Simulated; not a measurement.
Reactions of C$_{4}$H$_{11}$B, SMILES `CBC(C)C`.

Isolated molecules relaxed with PBE0-D4/def2-TZVP; ΔE leaves out vibrations. CBS: MP2 limit from def2 TZ/QZ plus the TZ coupled-cluster correction, frozen cores. This one scheme is used for every species. DFT in def2-TZVPP. Elements past krypton have def2 core potentials. For Ge, Hf, Se, Sn outer-core shells are correlated without core-valence functions, which leaves a few kJ/mol of doubt a bond. Scalar relativity is left out up to krypton. Each species was taken in one conformer, which may not be the lowest.

```json
{"reaction": "`CBC(C)C` + `C=[N][SnH3]` → `C=[N][SnH2][CH3]` + `CBCC`", "HF/CBS(def2) (kJ/mol)": "-34", "r2SCAN-D4 (kJ/mol)": "-36", "CCSD(T)/CBS(def2) (kJ/mol)": "-40"}
{"reaction": "`CBC(C)C` + `OC(O)[SeH]` → `C[Se]C(O)O` + `BC(C)C`", "HF/CBS(def2) (kJ/mol)": "34", "r2SCAN-D4 (kJ/mol)": "48", "CCSD(T)/CBS(def2) (kJ/mol)": "38"}
{"reaction": "`CBC(C)C` + `C[O][Hf]([OH])([OH])[SeH]` → `C[O][Hf]([OH])([SeH])[O]C` + `CBCC`", "HF/CBS(def2) (kJ/mol)": "27", "r2SCAN-D4 (kJ/mol)": "37", "CCSD(T)/CBS(def2) (kJ/mol)": "44"}
{"reaction": "`CBC(C)C` + `[NH2][AlH2]` → `CC(C)[NH][AlH2]` + `BC`", "HF/CBS(def2) (kJ/mol)": "53", "r2SCAN-D4 (kJ/mol)": "63", "CCSD(T)/CBS(def2) (kJ/mol)": "61"}
{"reaction": "`CBC(C)C` + `NBN` → `CBNBN` + propane", "HF/CBS(def2) (kJ/mol)": "-140", "r2SCAN-D4 (kJ/mol)": "-132", "CCSD(T)/CBS(def2) (kJ/mol)": "-132"}
{"reaction": "`CBC(C)C` + `CC[SiH3]` → `CB[SiH2]CC` + propane", "HF/CBS(def2) (kJ/mol)": "20", "r2SCAN-D4 (kJ/mol)": "16", "CCSD(T)/CBS(def2) (kJ/mol)": "19"}
{"reaction": "`CBC(C)C` + H₂ → `CBCC` + CH₄", "HF/CBS(def2) (kJ/mol)": "-95", "r2SCAN-D4 (kJ/mol)": "-76", "CCSD(T)/CBS(def2) (kJ/mol)": "-72"}
{"reaction": "`CBC(C)C` + `[SiH3]N[SiH3]` → `CBN([SiH3])[SiH3]` + propane", "HF/CBS(def2) (kJ/mol)": "-121", "r2SCAN-D4 (kJ/mol)": "-124", "CCSD(T)/CBS(def2) (kJ/mol)": "-124"}
{"reaction": "`CBC(C)C` + `C=C(O)[SiH3]` → `C=C([SiH3])OC` + `BC(C)C`", "HF/CBS(def2) (kJ/mol)": "69", "r2SCAN-D4 (kJ/mol)": "85", "CCSD(T)/CBS(def2) (kJ/mol)": "83"}
{"reaction": "`CBC(C)C` + `[SH][GeH3]` → `CB[S][GeH3]` + propane", "HF/CBS(def2) (kJ/mol)": "-98", "r2SCAN-D4 (kJ/mol)": "-106", "CCSD(T)/CBS(def2) (kJ/mol)": "-102"}
```

Largest T1 diagnostic: 0.014, for `C[O][Hf]([OH])([SeH])[O]C`.

Wall times of runs on species here (2 to 16 atoms): PBE0-D4/def2-TZVPP single point (25 runs), 0.05 to 16 s each on 2 to 4 threads, plus one NVIDIA H100 GPU for 2 of the runs; r2SCAN-D4/def2-TZVPP single point (25 runs), 0.2 to 17 s each on 2 to 4 threads, plus one NVIDIA H100 GPU for 2 of the runs; CCSD(T)/def2-TZVPP single point (25 runs), 0.1 s to 17 min each on 2 to 4 threads, plus one NVIDIA H100 GPU for 5 of the runs; PBE0-D4/def2-TZVP vibrational analysis (21 runs), 0.15 s to 5.3 min each on 2 to 4 threads, plus one NVIDIA H100 GPU for 4 of the runs. They ran on various AMD EPYC, Arm Neoverse and Intel Xeon processors (where recorded). Some hosts and some GPUs were shared, so the times are rough. The program was a development build.
